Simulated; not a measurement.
Reactions of Cl3H3O4SiSn, SMILES `O[Si](O)(O)[O][Sn]([Cl])([Cl])[Cl]`.

Gas-phase electronic energies from the program, PBE0-D4/def2-TZVP geometries. CBS: MP2 limit from def2 TZ/QZ plus the TZ coupled-cluster correction, frozen cores. This one scheme is used for every species. Elements past krypton have def2 core potentials. For Sn outer-core shells are correlated without core-valence functions, which leaves a few kJ/mol of doubt a bond. Each species was taken in one conformer, which may not be the lowest.

(1) Order these by ΔE at CCSD(T)/CBS, lowest first. (Best estimate.)
A. `O[Si](O)(O)[O][Sn]([Cl])([Cl])[Cl]` + H₂ → `[Cl][SnH]([Cl])[Cl]` + `O[Si](O)(O)O`
B. `O[Si](O)(O)[O][Sn]([Cl])([Cl])[Cl]` + H₂S → `[SH][Sn]([Cl])([Cl])[Cl]` + `O[Si](O)(O)O`
C. `O[Si](O)(O)[O][Sn]([Cl])([Cl])[Cl]` + H–F → `[F][Sn]([Cl])([Cl])[Cl]` + `O[Si](O)(O)O`
D. `O[Si](O)(O)[O][Sn]([Cl])([Cl])[Cl]` + `C#C[SiH2]F` → `C#[C][Sn]([Cl])([Cl])[Cl]` + `O[Si](O)(O)O[SiH2]F`

Largest T1 diagnostic: 0.012, for `C#C[SiH2]F`.

Results:

(1) D (-58.1 kJ/mol), B (-19.3 kJ/mol), C (+3.7 kJ/mol), A (+23.7 kJ/mol).

Wall times of runs on species here: PBE0-D4/def2-TZVP vibrational analysis (10 runs), 0.15 s to 4.4 min each. They ran on 2 to 5 threads of AMD EPYC 7R13 or Arm Neoverse V2 (where recorded), plus one NVIDIA H100 GPU for one of the runs. Some shared hosts and GPUs; development build.
